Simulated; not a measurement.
All-electron atom: Sg4+ in [Rn] 5f14 6d2.

All-electron calculation, scalar-relativistic Kohn-Sham, LDA (Slater exchange, Perdew-Wang correlation), spin-polarised, spherical densities, point nucleus; open shells are filled with parallel spins first (spin-orbit coupling, left out, can overturn this in heavy ions). Program: a radial shooting solver on a logarithmic mesh with Libxc functionals.

Energy parts (eV):
| part | energy |
|---|---|
| total | -1102376.11 |
| kinetic | 1411075.77 |
| electron-nucleus | -2892420.43 |
| Hartree | 395155.90 |
| exchange-correlation | -16187.35 |

Orbitals (lengths in bohr, moments of r in powers of bohr):
| orbital | occ. | eigenvalue (eV) | <r^4> |
|---|---|---|---|
| 1s down | 1 | -166454.1 | 8.675e-08 |
| 1s up | 1 | -166454.1 | 8.676e-08 |
| 2s up | 1 | -33029.45 | 0.00001098 |
| 2s down | 1 | -33029.40 | 0.00001098 |
| 2p up | 3 | -25634.24 | 0.00001217 |
| 2p down | 3 | -25634.19 | 0.00001217 |
| 3s up | 1 | -8733.628 | 0.0003890 |
| 3s down | 1 | -8733.605 | 0.0003890 |
| 3p up | 3 | -6746.455 | 0.0005387 |
| 3p down | 3 | -6746.432 | 0.0005387 |
| 3d up | 5 | -5420.020 | 0.0004274 |
| 3d down | 5 | -5419.982 | 0.0004274 |
| 4s up | 1 | -2438.432 | 0.007385 |
| 4s down | 1 | -2438.387 | 0.007385 |
| 4p up | 3 | -1795.101 | 0.01142 |
| 4p down | 3 | -1795.057 | 0.01142 |
| 4d up | 5 | -1289.989 | 0.01391 |
| 4d down | 5 | -1289.938 | 0.01391 |
| 4f up | 7 | -799.1190 | 0.01325 |
| 4f down | 7 | -799.0715 | 0.01324 |
| 5s up | 1 | -623.4415 | 0.1125 |
| 5s down | 1 | -623.3426 | 0.1125 |
| 5p up | 3 | -412.8293 | 0.2007 |
| 5p down | 3 | -412.7370 | 0.2007 |
| 5d up | 5 | -234.1761 | 0.3666 |
| 5d down | 5 | -234.0700 | 0.3657 |
| 6s up | 1 | -132.7052 | 2.349 |
| 6s down | 1 | -132.1554 | 2.317 |
| 6p up | 3 | -81.2091 | 6.002 |
| 6p down | 3 | -80.2003 | 5.885 |
| 5f up | 7 | -70.8456 | 1.388 |
| 5f down | 7 | -70.5529 | 1.350 |
| 6d up | 2 | -41.2020 | 24.12 |
| 7s up | 0 | -40.5087 | 56.58 |
| 6d down | 0 | -39.7555 | 24.47 |
| 7s down | 0 | -39.0951 | 59.11 |
| 7p up | 0 | -28.6822 | 140.2 |
| 7p down | 0 | -27.6890 | 151.4 |

The highest occupied level is 6d up at -41.202 eV. For comparison, the ionisation energy in NIST's Atomic Spectra Database is 47.2 eV (semi-empirical). In exact Kohn-Sham theory the highest level is minus the ionisation energy, but local and semilocal functionals leave it too shallow, through self-interaction and a potential that decays too fast; potentials with the right tail come closer.

Cost: the calculation behind this took 0.54 s (wall time) on one thread (processor not recorded).
